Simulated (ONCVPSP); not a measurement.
# Cf: ONCV pseudisation with PBE, scalar-relativistic reference atom.

ONCVPSP 4.0.1 input, shortened (lines: element, Z, core and valence counts, functional; n l f; lmax; l rc ep ncon nbas qcut; lloc lpopt rc5 dvloc0; l nproj debl; icmod fcfact rcfact), PBE, scalar-relativistic:

```
  Cf 98.00   13    5        4      upf
    1    0    2.00
    2    0    2.00
    2    1    6.00
    3    0    2.00
    3    1    6.00
    3    2   10.00
    4    0    2.00
    4    1    6.00
    4    2   10.00
    4    3   14.00
    5    0    2.00
    5    1    6.00
    5    2   10.00
    5    3    9.00
    6    0    2.00
    6    1    6.00
    6    2    1.00
    7    0    2.00
    3
    0    2.35    0.00    4    9    6.40
    1    1.80    0.00    3    7    4.60
    2    4.00    0.00    4    8    4.60
    3    0.95    0.00    4    8   10.70
    4    5    0.70    6.00
    0    3    0.60
    1    2    4.00
    2    2    1.60
    3    2    2.50
    3    6.00    1.45
```

Question: Estimate the cutoffs (Ha) at which the residual kinetic energy of the hardest occupied pseudo-wave falls to 1 and 0.1 mHa per electron.

Answer: 262 Ha and 307 Ha.

Question: What does a ghost test show?

Answer: Ghosts flagged at negative energy: s at -796.2 eV, p at -373.8 eV, d at -367.1 eV; GHOST(+) flagged for s at 132.6 eV. A true bound ghost makes a file unfit for plane-wave use.

Question: Which valence shell sets the plane-wave cutoff?

Answer: 5f: 262 Ha for 1 mHa per electron, against 17 Ha for 6p.

Question: Tests: 5f10 6s2 6p6 6d0 7s2; 5f10 6s2 6p6 6d0 7s1; 5f10 6s2 6p6 6d0 7s0; 5f10 6s2 6p6 6d0 7s0 7p1. Which has the largest error in its energy relative to the reference configuration, and how large is it?

Answer: 5f10 6s2 6p6 6d0 7s2, with -107 meV (all-electron minus pseudo) on -4.96 eV.

Time and hardware: the ONCVPSP run behind this needed 7.8 s of wall time on one thread (processor not recorded).
